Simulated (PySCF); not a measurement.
Ranking problems on computed properties.

Species are written as SMILES; each is one conformer at its optimised geometry, gas phase, non-relativistic unless stated; the electronic structure was computed with PySCF and density fitting.

The conformers computed, where there is a choice (atom-mapped SMILES and torsion angles):
- `[CH3:1][C@:2]1([C:3]([F:4])([F:5])[Cl:6])[CH2:7][O:8]1`: C1–C2–C3–F4 -173°
- `[O:1]=[CH:2][O:3][C@@:4]1([F:5])[CH2:6][C@H:7]([O:8][SiH3:9])[O:10]1`: O1–C2–O3–C4 5°, C2–O3–C4–F5 178°, C6–C7–O8–Si9 -89°
- `[CH3:1][S:2][Si:3]([SiH3:4])([SiH3:5])[C:6]([CH3:7])=[O:8]`: C1–S2–Si3–Si4 66°, S2–Si3–C6–C7 -7°
- `[CH3:1][O:2][SiH2:3][CH2:4][C:5](=[C:6]=[O:7])[C:8]([CH3:9])=[O:10]`: C1–O2–Si3–C4 -177°, O2–Si3–C4–C5 -166°, Si3–C4–C5–C6 165°, C4–C5–C8–C9 -174°
- `[CH2:1]=[CH:2][SiH2:3][Si@H:4]([SiH3:5])[O:6][CH2:7][CH3:8]`: C1–C2–Si3–Si4 110°, C2–Si3–Si4–Si5 -56°, Si3–Si4–O6–C7 174°, Si4–O6–C7–C8 70°

The conformers of `P[Si@@H]1CCCN[SiH2]C1`, `O=C(O)C[SiH2]O[C@]12C[C@H]1C2`, `P[Si@H]1CCCCN[SiH2]1` and `CCN1C[SiH2][Si@@H](P)C1` aren't listed.

Question: Rank by smallest rotational constant, highest first (GFN2-xTB).
A. `C#C[C@@]12[CH][C@H]3[C@@H]1[C@@H]2C3(F)F` [radical]
B. `O=CO[C@@]1(F)C[C@H](O[SiH3])O1`
C. `CS[Si]([SiH3])([SiH3])C(C)=O`
D. `C[C@]1(C(F)(F)Cl)CO1`

Answer: D (1.368 GHz), A (0.943 GHz), C (0.729 GHz), B (0.662 GHz).

Question: Rank by HOMO–LUMO gap, highest first (PBE0/pcSseg-1 at GFN2-xTB geometries).
A. `CO[SiH2]CC(=C=O)C(C)=O`
B. `CS[Si]([SiH3])([SiH3])C(C)=O`
C. `P[Si@@H]1CCCN[SiH2]C1`
D. `C1[C@]2([C@@H]1C2)O[SiH2]CC(O)=O`

Answer: C (6.98 eV), D (6.83 eV), A (5.71 eV), B (5.48 eV).

Question: By how much do the two ends of that ranking differ?

Answer: By 1.50 eV, between `P[Si@@H]1CCCN[SiH2]C1` and `CS[Si]([SiH3])([SiH3])C(C)=O`.

Question: Rank by HOMO energy, lowest first (PBE0/pcSseg-1 at GFN2-xTB geometries).
A. `CCN1C[SiH2][Si@@H](P)C1`
B. `P[Si@@H]1CCCN[SiH2]C1`
C. `P[Si@H]1CCCCN[SiH2]1`
D. `O=CO[C@@]1(F)C[C@H](O[SiH3])O1`
E. `CS[Si]([SiH3])([SiH3])C(C)=O`
F. `O([Si@@H]([SiH3])[SiH2]C=C)CC`

Answer: D (-8.30 eV), F (-7.46 eV), E (-6.81 eV), B (-6.60 eV), C (-6.49 eV), A (-5.97 eV).

Question: Give the two extremes of that set in hartree.

Answer: `O=CO[C@@]1(F)C[C@H](O[SiH3])O1`: -0.305 Eh; `CCN1C[SiH2][Si@@H](P)C1`: -0.220 Eh.

Cost: 10 timed runs behind this (inputs of 13 to 22 atoms) took 49 s to 1.9 min of wall time each (median 91 s), on one thread of various Arm Neoverse processors. The hosts were shared with other jobs.
